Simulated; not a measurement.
At45+, configuration [Kr] 4d4 (the NIST ground configuration).

Method: Dirac Kohn-Sham, BLYP, spin-unpolarised, spherical densities, finite nucleus; open shells fill j = l - 1/2 first; Fermi nuclear charge, rms radius 5.5391 fm; computed with a radial shooting solver on a logarithmic mesh with Libxc functionals.

Energy parts (hartree):
| part | energy |
|---|---|
| total | -21564.6126 |
| kinetic | 25671.8247 |
| electron-nucleus | -51534.7322 |
| Hartree | 4627.2499 |
| exchange-correlation | -328.9549 |

Orbitals (lengths in bohr, moments of r in powers of bohr; <r^-3> diverges for s and p1/2):
orbital  occ.  eigenvalue (hartree)  <r^-3>
1s1/2       2             -3595.702       -
2s1/2       2             -716.5175       -
2p1/2       2             -692.5083       -
2p3/2       4             -596.9098   26590
3s1/2       2             -232.8272       -
3p1/2       2             -222.1072       -
3p3/2       4             -200.0259    6558
3d3/2       4             -182.7829    1155
3d5/2       6             -178.1106   928.4
4s1/2       2             -105.2597       -
4p1/2       2             -100.5326       -
4p3/2       4             -93.53053    2143
4d3/2       4             -86.07734   371.4
4d5/2       0             -84.61215   295.3

The highest occupied level is 4d3/2 at -2342.3 eV. The electron density at the nucleus is 3.507e+06 e/bohr^3. Summed over all electrons, <r^2> = 2.147 bohr^2, which gives a Langevin (diamagnetic) susceptibility term of -1.7 x 10^-6 cm^3/mol. The density falls to 0.001 e/bohr^3 at r = 0.94 bohr. For comparison, the ionisation energy in NIST's Atomic Spectra Database is 2373 eV (theoretical). In exact Kohn-Sham theory the highest level is minus the ionisation energy, but local and semilocal functionals leave it too shallow, through self-interaction and a potential that decays too fast; potentials with the right tail come closer.

Beside tabulated values, note that spin-unpolarised runs miss the spin-polarisation part of the exchange energy of open shells.

Time and hardware: the calculation behind this took 0.11 s of wall time on one thread (processor not recorded).
